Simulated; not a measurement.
Neutral aluminium, configuration [Ne] 3p1 4p2 (not the ground configuration). Calculated with a radial shooting solver on a logarithmic mesh with Libxc functionals: Dirac Kohn-Sham, BLYP, spin-unpolarised, spherical densities, finite nucleus; open shells are shared between the two j in proportion to 2j + 1; Fermi nuclear charge, rms radius 3.061 fm.

Radial electron density D(r) = 4 pi r^2 rho(r):

r (bohr),D(r) (e/bohr)
0.003869,0.2455
0.004433,0.3172
0.00512,0.4150
0.005865,0.5336
0.00672,0.6841
0.007699,0.8743
0.008891,1.129
0.01019,1.431
0.01167,1.805
0.01337,2.264
0.01544,2.857
0.01769,3.533
0.02027,4.332
0.02322,5.261
0.02682,6.385
0.03073,7.567
0.0352,8.838
0.04033,10.15
0.04658,11.52
0.05336,12.71
0.06113,13.67
0.07004,14.33
0.08089,14.57
0.09267,14.31
0.1062,13.60
0.1216,12.52
0.1405,11.16
0.1609,9.931
0.1844,9.012
0.2113,8.617
0.244,8.877
0.2795,9.691
0.3202,10.81
0.3669,11.89
0.4237,12.57
0.4855,12.47
0.5562,11.57
0.6372,9.950
0.7359,7.769
0.8431,5.632
0.9659,3.744
1.107,2.306
1.278,1.332
1.464,0.8514
1.678,0.6513
1.922,0.5839
2.22,0.5351
2.543,0.4546
2.913,0.3437
3.338,0.2390
3.855,0.1788
4.416,0.1918
5.06,0.2741
5.797,0.3616
6.695,0.3841
7.67,0.3299
8.787,0.2329
10.07,0.1351
11.63,0.06098
13.32,0.02324
15.26,0.007110
17.48,0.001716
20.19,0.0002866

D(r) has 3 maxima, at r = 0.0809, 0.448, 6.48 bohr, and minima at 0.215, 4.04 bohr, inside which lie 2.20, 11.05 electrons.

Run time: the run behind this took 0.12 s of wall time on one thread (processor not recorded).
